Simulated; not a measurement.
Gas-phase electronic energies from the program, PBE0-D4/def2-TZVP geometries. CCSD(T)/CBS adds triple-zeta CCSD(T) − MP2 to the extrapolated MP2 energy (def2 sets, frozen cores). This one scheme is used for every species. Functionals use def2-TZVPP. One conformer a species, not always the lowest.

Reaction (ligand exchange at the Si–C bond): `O=C[SiH](Cl)O[SiH3]` + H–F → `F[SiH](Cl)O[SiH3]` + `C=O`

`O=C[SiH](Cl)O[SiH3]`:

```xyz
11

O     0.884   -0.535    1.726
C     1.107   -1.296    0.816
Si    0.484   -0.843   -0.942
Cl   -0.861   -2.304   -1.447
O    -0.206    0.607   -0.845
Si   -0.977    1.633    0.200
H     1.644   -2.252    1.012
H     1.554   -0.841   -1.960
H    -1.814    2.530   -0.634
H    -1.840    0.869    1.132
H     0.025    2.432    0.942
```

H–F:

Z-matrix (Å, degrees):
```
F
H 1 0.920
```

`F[SiH](Cl)O[SiH3]`:

```xyz
9

F     2.516    0.086    0.125
Si    1.182    0.759    0.652
Cl    0.827    0.021    2.515
O    -0.028    0.398   -0.335
Si   -1.210   -0.647   -0.810
H     1.381    2.211    0.713
H    -2.089    0.079   -1.755
H    -0.595   -1.818   -1.480
H    -1.985   -1.090    0.374
```

`C=O`:

```xyz
4

C    -0.004   -0.002   -0.001
O     1.052    0.494    0.258
H    -0.130   -1.099   -0.100
H    -0.917    0.607   -0.157
```

CCSD(T)/CBS gives -1.72 eV.

Q: Another level gave -1.81 eV. Which?
A. r2SCAN-D4/def2-TZVPP
B. revPBE-D4/def2-TZVPP
C. HF/def2-TZVPP
D. CAM-B3LYP-D4/def2-TZVPP

A: D. CAM-B3LYP-D4 -1.81, r2SCAN-D4 -1.76, revPBE-D4 -1.53, HF/def2-TZVPP -2.04 eV.

Largest T1 diagnostic among the species: 0.015.

From PBE to PBE0 (25 % exact exchange), in def2-TZVPP and without D4, ΔE moves by −0.06 eV. The D4 term adds +0.10 eV with B3LYP and +0.06 eV with PBE0; it sums over pairs of atoms, weighted by their polarisabilities, and B3LYP, whose exchange is more repulsive, gets the larger term.

B3LYP here is the variant with VWN-RPA as its local correlation; programs differ in this.

CCSD(T)/CBS has its own doubt, a few kJ/mol and more with outer-core shells, so smaller differences from it don't rank the levels.

Wall times of runs on species here (2 to 11 atoms): revPBE-D4/def2-TZVPP single point (4 runs), 0.15 to 3.2 s each; PBE0-D4/def2-TZVPP single point (4 runs), 0.15 to 5.5 s each; CAM-B3LYP-D4/def2-TZVPP single point (4 runs), 0.2 to 6.5 s each; r2SCAN-D4/def2-TZVPP single point (4 runs), 0.5 to 5.5 s each; PBE0-D4/def2-TZVP relaxation (4 runs), 0.76 to 85 s each; CCSD(T)/def2-TZVPP single point (4 runs), 0.25 s to 4 min each. They ran on 2 to 4 threads of Arm Neoverse V2 or virtual AMD Turin (where recorded). Some hosts were shared, so the times are rough. The program was a development build.
